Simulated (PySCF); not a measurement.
PySCF input for 2,3-dihydro-1,4-oxaselenine (C₄H₆OSe), SMILES C1=C[Se]CCO1, M06-2X/def2-TZVP. Geometry: B3LYP-D3(BJ)/def2-SVP. The values are those of a single conformer.

```python
import numpy as np
from pyscf import gto, scf, dft, lo
from pyscf.data import radii
from pyscf.prop.polarizability import rks as pol

mol = gto.M(
    atom='''
    C     1.26744897   -1.39538240   -0.13115389
    C     1.41138639   -0.08900116    0.14021350
    Se   -0.01824672    1.16819766    0.26210706
    C    -1.40213397   -0.22955088    0.16824472
    C    -1.00883205   -1.30897075   -0.83286709
    O     0.12684845   -2.06353175   -0.43899947
    H     2.12399028   -2.07510259   -0.10360751
    H     2.40303370    0.30407216    0.36779491
    H    -2.33423195    0.26228833   -0.14360377
    H    -1.54401795   -0.66330019    1.16832505
    H    -0.82878117   -0.85599152   -1.82393075
    H    -1.82160825   -2.04500141   -0.93124536
    ''',
    basis='def2-TZVP',
    charge=0,
    spin=0,
    max_memory=1600,
    verbose=4,
)
mf = dft.RKS(mol, xc='m06-2x').density_fit(auxbasis='def2-universal-jkfit')
mf.grids.level = 4
mf.conv_tol = 1e-10
mf.max_cycle = 100
mf.kernel()
mf.analyze()

# [left out here: the lines that compute and print the populations, bond orders and multipoles]
```

Program output:

```
[...]
MO #211 energy= 4.28405542725989   occ= 0
MO #212 energy= 4.31895311805747   occ= 0
MO #213 energy= 4.35260964161376   occ= 0
MO #214 energy= 4.40853662797612   occ= 0
MO #215 energy= 4.43155811673231   occ= 0
MO #216 energy= 4.56389547595779   occ= 0
MO #217 energy= 4.61266632121559   occ= 0
MO #218 energy= 4.64551431903045   occ= 0
MO #219 energy= 4.71234049591692   occ= 0
MO #220 energy= 4.7227873141756    occ= 0
MO #221 energy= 4.84083325823209   occ= 0
MO #222 energy= 5.34757378422483   occ= 0
MO #223 energy= 5.4079852307641    occ= 0
MO #224 energy= 5.74459644491941   occ= 0
MO #225 energy= 5.86007819822857   occ= 0
MO #226 energy= 5.92951031048064   occ= 0
MO #227 energy= 6.21217798075909   occ= 0
MO #228 energy= 6.32571105258999   occ= 0
MO #229 energy= 6.64852309313763   occ= 0
MO #230 energy= 6.73490313333961   occ= 0
MO #231 energy= 6.87030380443357   occ= 0
MO #232 energy= 7.1225467325262    occ= 0
MO #233 energy= 7.17475058268113   occ= 0
MO #234 energy= 7.22391757229327   occ= 0
MO #235 energy= 22.2578147386591   occ= 0
MO #236 energy= 22.3417116558793   occ= 0
MO #237 energy= 22.5247974754037   occ= 0
MO #238 energy= 22.8462210862813   occ= 0
MO #239 energy= 44.258863680591    occ= 0
 ** Mulliken pop on meta-lowdin orthogonal AOs  **
 ** Mulliken pop  **
pop of  0 C 1s            1.99995
pop of  0 C 2s            0.95430
pop of  0 C 3s            0.00486
pop of  0 C 4s            0.00083
pop of  0 C 5s            0.00018
pop of  0 C 2px           0.89546
pop of  0 C 2py           1.02789
pop of  0 C 2pz           1.00883
pop of  0 C 3px           0.00548
pop of  0 C 3py           0.00794
pop of  0 C 3pz           0.00394
pop of  0 C 4px           0.00050
pop of  0 C 4py           0.00074
pop of  0 C 4pz           0.00035
pop of  0 C 3dxy          0.00163
pop of  0 C 3dyz          0.00246
pop of  0 C 3dz^2         0.00238
pop of  0 C 3dxz          0.00269
pop of  0 C 3dx2-y2       0.00282
pop of  0 C 4dxy          0.00072
pop of  0 C 4dyz          0.00005
pop of  0 C 4dz^2         0.00008
pop of  0 C 4dxz          0.00014
pop of  0 C 4dx2-y2       0.00018
pop of  0 C 4f-3          0.00066
pop of  0 C 4f-2          0.00016
pop of  0 C 4f-1          0.00055
pop of  0 C 4f+0          0.00041
pop of  0 C 4f+1          0.00049
pop of  0 C 4f+2          0.00019
pop of  0 C 4f+3          0.00024
pop of  1 C 1s            1.99995
pop of  1 C 2s            1.03960
pop of  1 C 3s            0.00329
pop of  1 C 4s            0.00135
pop of  1 C 5s            0.00013
pop of  1 C 2px           1.07596
pop of  1 C 2py           1.05184
pop of  1 C 2pz           1.14028
pop of  1 C 3px           0.00276
pop of  1 C 3py           0.00391
pop of  1 C 3pz           0.00627
pop of  1 C 4px           0.00062
pop of  1 C 4py           0.00143
pop of  1 C 4pz           0.00037
pop of  1 C 3dxy          0.00163
pop of  1 C 3dyz          0.00186
pop of  1 C 3dz^2         0.00248
pop of  1 C 3dxz          0.00102
pop of  1 C 3dx2-y2       0.00128
pop of  1 C 4dxy          0.00042
pop of  1 C 4dyz          0.00013
pop of  1 C 4dz^2         0.00017
pop of  1 C 4dxz          0.00009
pop of  1 C 4dx2-y2       0.00032
pop of  1 C 4f-3          0.00073
pop of  1 C 4f-2          0.00016
pop of  1 C 4f-1          0.00056
pop of  1 C 4f+0          0.00054
pop of  1 C 4f+1          0.00047
pop of  1 C 4f+2          0.00017
pop of  1 C 4f+3          0.00031
pop of  2 Se 1s           1.99997
pop of  2 Se 2s           1.99957
pop of  2 Se 3s           1.99840
pop of  2 Se 4s           1.74458
pop of  2 Se 5s           0.00294
pop of  2 Se 6s           0.00242
pop of  2 Se 2px          1.99998
pop of  2 Se 2py          1.99998
pop of  2 Se 2pz          1.99999
pop of  2 Se 3px          1.99984
pop of  2 Se 3py          1.99985
pop of  2 Se 3pz          1.99989
pop of  2 Se 4px          0.90681
pop of  2 Se 4py          1.25279
pop of  2 Se 4pz          1.90770
pop of  2 Se 5px          0.00730
pop of  2 Se 5py          0.00251
pop of  2 Se 5pz          0.00295
pop of  2 Se 6px          0.00063
pop of  2 Se 6py          0.00025
pop of  2 Se 6pz          0.00080
pop of  2 Se 3dxy         1.99993
pop of  2 Se 3dyz         1.99996
pop of  2 Se 3dz^2        1.99996
pop of  2 Se 3dxz         1.99996
pop of  2 Se 3dx2-y2      1.99995
pop of  2 Se 4dxy         0.00658
pop of  2 Se 4dyz         0.00290
pop of  2 Se 4dz^2        0.00444
pop of  2 Se 4dxz         0.00218
pop of  2 Se 4dx2-y2      0.00184
pop of  2 Se 5dxy         0.00025
pop of  2 Se 5dyz         0.00020
pop of  2 Se 5dz^2        0.00016
pop of  2 Se 5dxz         0.00018
pop of  2 Se 5dx2-y2      0.00062
pop of  2 Se 6dxy         0.00012
pop of  2 Se 6dyz         0.00007
pop of  2 Se 6dz^2        0.00006
pop of  2 Se 6dxz         0.00003
pop of  2 Se 6dx2-y2      0.00004
pop of  2 Se 4f-3         0.00015
pop of  2 Se 4f-2         0.00009
pop of  2 Se 4f-1         0.00045
pop of  2 Se 4f+0         0.00055
pop of  2 Se 4f+1         0.00018
pop of  2 Se 4f+2         0.00006
pop of  2 Se 4f+3         0.00005
pop of  3 C 1s            1.99995
pop of  3 C 2s            1.06273
pop of  3 C 3s            0.00193
pop of  3 C 4s            0.00171
pop of  3 C 5s            0.00009
pop of  3 C 2px           1.07499
pop of  3 C 2py           1.03734
pop of  3 C 2pz           1.10860
pop of  3 C 3px           0.00201
pop of  3 C 3py           0.00176
pop of  3 C 3pz           0.00211
pop of  3 C 4px           0.00054
pop of  3 C 4py           0.00080
pop of  3 C 4pz           0.00042
pop of  3 C 3dxy          0.00197
pop of  3 C 3dyz          0.00164
pop of  3 C 3dz^2         0.00140
pop of  3 C 3dxz          0.00121
pop of  3 C 3dx2-y2       0.00049
pop of  3 C 4dxy          0.00024
pop of  3 C 4dyz          0.00020
pop of  3 C 4dz^2         0.00026
pop of  3 C 4dxz          0.00015
pop of  3 C 4dx2-y2       0.00023
pop of  3 C 4f-3          0.00038
pop of  3 C 4f-2          0.00027
pop of  3 C 4f-1          0.00067
pop of  3 C 4f+0          0.00032
pop of  3 C 4f+1          0.00006
pop of  3 C 4f+2          0.00008
pop of  3 C 4f+3          0.00015
pop of  4 C 1s            1.99995
pop of  4 C 2s            0.99457
pop of  4 C 3s            0.00312
pop of  4 C 4s            0.00074
pop of  4 C 5s            0.00007
pop of  4 C 2px           0.90040
pop of  4 C 2py           1.00296
pop of  4 C 2pz           1.05461
pop of  4 C 3px           0.00424
pop of  4 C 3py           0.00486
pop of  4 C 3pz           0.00370
pop of  4 C 4px           0.00047
pop of  4 C 4py           0.00036
pop of  4 C 4pz           0.00047
pop of  4 C 3dxy          0.00232
pop of  4 C 3dyz          0.00227
pop of  4 C 3dz^2         0.00146
pop of  4 C 3dxz          0.00236
pop of  4 C 3dx2-y2       0.00169
pop of  4 C 4dxy          0.00039
pop of  4 C 4dyz          0.00014
pop of  4 C 4dz^2         0.00025
pop of  4 C 4dxz          0.00008
pop of  4 C 4dx2-y2       0.00022
pop of  4 C 4f-3          0.00038
pop of  4 C 4f-2          0.00031
pop of  4 C 4f-1          0.00068
pop of  4 C 4f+0          0.00022
pop of  4 C 4f+1          0.00011
pop of  4 C 4f+2          0.00004
pop of  4 C 4f+3          0.00015
pop of  5 O 1s            1.99998
pop of  5 O 2s            1.58935
pop of  5 O 3s            0.00490
pop of  5 O 4s            0.00040
pop of  5 O 5s            0.00003
pop of  5 O 2px           1.28882
pop of  5 O 2py           1.66577
pop of  5 O 2pz           1.77825
pop of  5 O 3px           0.00540
pop of  5 O 3py           0.00404
pop of  5 O 3pz           0.00540
pop of  5 O 4px           0.00014
pop of  5 O 4py           0.00038
pop of  5 O 4pz           0.00069
pop of  5 O 3dxy          0.00371
pop of  5 O 3dyz          0.00193
pop of  5 O 3dz^2         0.00223
pop of  5 O 3dxz          0.00068
pop of  5 O 3dx2-y2       0.00109
pop of  5 O 4dxy          0.00011
pop of  5 O 4dyz          0.00007
pop of  5 O 4dz^2         0.00018
pop of  5 O 4dxz          0.00008
pop of  5 O 4dx2-y2       0.00006
pop of  5 O 4f-3          0.00029
pop of  5 O 4f-2          0.00013
pop of  5 O 4f-1          0.00008
pop of  5 O 4f+0          0.00016
pop of  5 O 4f+1          0.00022
pop of  5 O 4f+2          0.00011
pop of  5 O 4f+3          0.00006
pop of  6 H 1s            0.85819
pop of  6 H 2s            0.00638
pop of  6 H 3s            0.00307
pop of  6 H 2px           0.00065
pop of  6 H 2py           0.00049
pop of  6 H 2pz           0.00018
pop of  7 H 1s            0.85071
pop of  7 H 2s            0.00525
pop of  7 H 3s            0.00278
pop of  7 H 2px           0.00062
pop of  7 H 2py           0.00015
pop of  7 H 2pz           0.00023
pop of  8 H 1s            0.86162
pop of  8 H 2s            0.00433
pop of  8 H 3s            0.00258
pop of  8 H 2px           0.00057
pop of  8 H 2py           0.00021
pop of  8 H 2pz           0.00006
pop of  9 H 1s            0.86572
pop of  9 H 2s            0.00476
pop of  9 H 3s            0.00281
pop of  9 H 2px           0.00007
pop of  9 H 2py           0.00014
pop of  9 H 2pz           0.00072
pop of  10 H 1s           0.88364
pop of  10 H 2s           0.00470
pop of  10 H 3s           0.00282
pop of  10 H 2px          0.00019
pop of  10 H 2py          0.00019
pop of  10 H 2pz          0.00081
pop of  11 H 1s           0.86595
pop of  11 H 2s           0.00522
pop of  11 H 3s           0.00278
pop of  11 H 2px          0.00049
pop of  11 H 2py          0.00049
pop of  11 H 2pz          0.00007
 [note: PySCF takes these on meta-Lowdin orbitals]
 ** Mulliken atomic charges  **
charge of    0C =      0.07288
charge of    1C =     -0.34009
charge of    2Se =      0.14988
charge of    3C =     -0.30471
charge of    4C =      0.01640
charge of    5O =     -0.35475
charge of    6H =      0.13105
charge of    7H =      0.14025
charge of    8H =      0.13064
charge of    9H =      0.12578
charge of   10H =      0.10766
charge of   11H =      0.12500
Dipole moment(X, Y, Z, Debye): -0.93254, -0.44160, -0.29858
Mulliken charges [-0.0373 -0.1938 -0.007  -0.3256 -0.1012 -0.2732  0.1438  0.1558  0.1625
  0.1752  0.1571  0.1439] spin [0. 0. 0. 0. 0. 0. 0. 0. 0. 0. 0. 0.]
lowdin charges [-0.3156 -0.4296  0.4657 -0.433  -0.3281  0.2175  0.1413  0.1399  0.1373
  0.1356  0.1333  0.1357] spin [0. 0. 0. 0. 0. 0. 0. 0. 0. 0. 0. 0.]
meta_lowdin charges [ 0.0729 -0.3401  0.1499 -0.3047  0.0164 -0.3547  0.131   0.1403  0.1306
  0.1258  0.1077  0.125 ] spin [0. 0. 0. 0. 0. 0. 0. 0. 0. 0. 0. 0.]
IAO charges [ 0.0464 -0.3981  0.1957 -0.3875 -0.0411 -0.3595  0.1622  0.171   0.1608
  0.1571  0.1369  0.1561] spin [0. 0. 0. 0. 0. 0. 0. 0. 0. 0. 0. 0.]
bond order C1-C2: Mayer 1.833, Wiberg (Lowdin) 2.080
bond order C1-Se3: Mayer 0.097, Wiberg (Lowdin) 0.235
bond order C2-Se3: Mayer 1.021, Wiberg (Lowdin) 1.433
bond order C2-C4: Mayer -0.008, Wiberg (Lowdin) 0.115
bond order Se3-C4: Mayer 1.016, Wiberg (Lowdin) 1.331
bond order C1-C5: Mayer 0.017, Wiberg (Lowdin) 0.187
bond order Se3-C5: Mayer 0.010, Wiberg (Lowdin) 0.148
bond order C4-C5: Mayer 0.924, Wiberg (Lowdin) 1.281
bond order C1-O6: Mayer 1.075, Wiberg (Lowdin) 1.618
bond order C2-O6: Mayer 0.032, Wiberg (Lowdin) 0.183
bond order C4-O6: Mayer -0.003, Wiberg (Lowdin) 0.101
bond order C5-O6: Mayer 0.928, Wiberg (Lowdin) 1.419
bond order C1-H7: Mayer 0.965, Wiberg (Lowdin) 0.848
bond order C2-H7: Mayer -0.019, Wiberg (Lowdin) 0.112
bond order C1-H8: Mayer 0.007, Wiberg (Lowdin) 0.124
bond order C2-H8: Mayer 0.938, Wiberg (Lowdin) 0.855
bond order C4-H9: Mayer 0.955, Wiberg (Lowdin) 0.871
bond order C4-H10: Mayer 0.954, Wiberg (Lowdin) 0.873
bond order C5-H11: Mayer 0.982, Wiberg (Lowdin) 0.870
bond order C5-H12: Mayer 0.962, Wiberg (Lowdin) 0.868
dipole / D [-0.9325 -0.4416 -0.2986] traceless quadrupole (Buckingham) / D A [[ 9.9072  0.7665  1.9256]
 [ 0.7665 -5.9664  0.2187]
 [ 1.9256  0.2187 -3.9409]]
ESP charges [ 0.0522 -0.3581 -0.074  -0.2617  0.0154 -0.2543  0.1246  0.2253  0.1598
  0.1694  0.1084  0.0929]
Isotropic polarizability 72.9420808684
Polarizability anisotropy 27.0380676139
```

Self-consistency was reached. The polarizabilities are in bohr³. The anisotropy that PySCF prints uses only the diagonal elements of the tensor in this frame; the off-diagonal elements (xy −0.55, xz 2.42, yz 7.56 bohr³) are left out, so the rotation-invariant anisotropy is larger.
